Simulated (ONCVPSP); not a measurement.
## Building the ONCV potential for Ga (Z = 31) (LDA (Perdew-Zunger), scalar-relativistic).

ONCVPSP 4.0.1 was run on this input:

```
# ATOM AND REFERENCE CONFIGURATION
# atsym  z   nc   nv     iexc    psfile
  Ga 31.00    6    1        3      upf
#
#   n    l    f
    1    0    2.00
    2    0    2.00
    2    1    6.00
    3    0    2.00
    3    1    6.00
    3    2   10.00
    4    0    2.00
#
# PSEUDOPOTENTIAL AND OPTIMIZATION
# lmax
    2
#
#   l,   rc,      ep,       ncon, nbas, qcut
    0    1.65    0.00    5   10    3.60
    1    1.25    0.19    4    8    7.60
    2    1.25    0.21    4    8    7.50
#
# LOCAL POTENTIAL
# lloc, lpopt,  rc(5),   dvloc0
    1    5    1.25    0.00
#
# VANDERBILT-KLEINMAN-BYLANDER PROJECTORs
# l, nproj, debl
    0    2    0.40
    1    0    2.70
    2    2    3.30
#
# MODEL CORE CHARGE
# icmod, fcfact, rcfact
    3    5.00    1.80
#
# LOG DERIVATIVE ANALYSIS
# epsh1, epsh2, depsh
   -2.00    5.00    0.02
#
# OUTPUT GRID
# rlmax, drl
    6.00    0.01
#
# TEST CONFIGURATIONS
# ncnf
    4
# nvcnf
#   n    l    f
    2
    4    0    2.00
    4    1    1.00
#
    1
    4    0    1.00
#
    2
    4    0    2.00
    4    1    0.50
#
    2
    4    0    1.00
    4    1    1.00
#
```

Command:

```bash
oncvpsp.x < Ga.dat > Ga.out
```

The program printed (shortened: citation, most of the input echo, consistency checks and plot data are left out):

```
[... start of the log left out ...]

    Energy error per electron        Cutoff
         Ha          eV             Ha
         0.01000     0.27211        4.83
         0.00100     0.02721        7.82
         0.00010     0.00272       28.05
         0.00001     0.00027       69.88

Calculating optimized projector #   2

 for l=   0

    Fraction of norm inside rc  0.126359
    Optimizing pswf for qcut=   3.59 a_B^-1,  ecut=   6.45 Ha
    Residual kinetic energy error=  4.18D-03 Ha

    Energy error per electron        Cutoff
         Ha          eV             Ha
         0.01000     0.27211        5.12
         0.00100     0.02721       26.65
         0.00010     0.00272      121.23
         0.00001     0.00027      139.92

   Wellstate for l =  1  n =  5
     eigenvalue =   0.1900
     asymptotic potential =   0.6900
     half-point radius =  6.1008

Calculating optimized projector #   1

 for l=   1

    Fraction of norm inside rc  0.027967
    Optimizing pswf for qcut=   7.61 a_B^-1,  ecut=  28.92 Ha

optimize: ERROR ps0norm > uunorm, code will stop
```

The run stopped because the continuity conditions at rc already need more norm inside rc than the all-electron wave has, so norm conservation cannot be met.

The run took about 1 s on one core of a shared server CPU.
